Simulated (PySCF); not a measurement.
**Electron correlation in Pd⁻ (palladium, charge -1)**

[Kr] 4d10 5s1, 2S determinant. All numbers are calculated (PySCF 2.14, a scalar-relativistic core potential, in aug-cc-pwCVTZ-PP with ECP28MDF). Frozen: 4s2 4p6; 11 electrons correlated.

```csv
level,correlation energy (mhartree)
CCSD,-383.70
(T),-24.83
CCSD(T),-408.53
```

Diagnostics: T1 = 0.076, D1 = 0.3507, largest double amplitude 0.018.

**Question.** Is a single reference adequate?

**Answer.** Largely. T1 is above 0.03 while the doubles stay small, so the singles mainly relax the orbitals.

Time and hardware: the PySCF run behind this needed 1.7 min of wall time on 2 threads of Intel Xeon Platinum 8375C. The host was shared, so the time is rough. Work shared with other runs, such as the integrals, isn't counted.
